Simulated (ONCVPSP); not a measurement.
Pseudopotential generation for californium (Cf): ONCV, PBEsol, fully relativistic.

ONCVPSP 4.0.1 input, shortened (lines: element, Z, core and valence counts, functional; n l f; lmax; l rc ep ncon nbas qcut; lloc lpopt rc5 dvloc0; l nproj debl; icmod fcfact rcfact), PBEsol, fully relativistic:

```
  Cf 98.00   14    3  -116133      upf
    1    0    2.00
    2    0    2.00
    2    1    6.00
    3    0    2.00
    3    1    6.00
    3    2   10.00
    4    0    2.00
    4    1    6.00
    4    2   10.00
    4    3   14.00
    5    0    2.00
    5    1    6.00
    5    2   10.00
    6    0    2.00
    5    3   10.00
    6    1    6.00
    7    0    2.00
    3
    0    3.05    0.00    4    8    1.70
    1    2.75    0.00    4    9    6.10
    2    2.60    0.47    4    7    4.20
    3    1.10    0.00    4    7    9.60
    3    5    1.10    0.00
    0    2    1.80
    1    2    1.00
    2    3    3.40
    3    0    0.70
    2    0.15    0.70
```

Open shells are filled in proportion to 2j + 1.

(1) Is a potential produced?

Answers

(1) No. ONCVPSP 4.0.1 stopped with "oncvpsp_r: lschvkbb convergence ERROR, n= 4 l= 3": the bound-state solver with the separable projectors failed.

Time and hardware: the ONCVPSP run behind this lasted 4.2 s of wall time on one thread (processor not recorded).
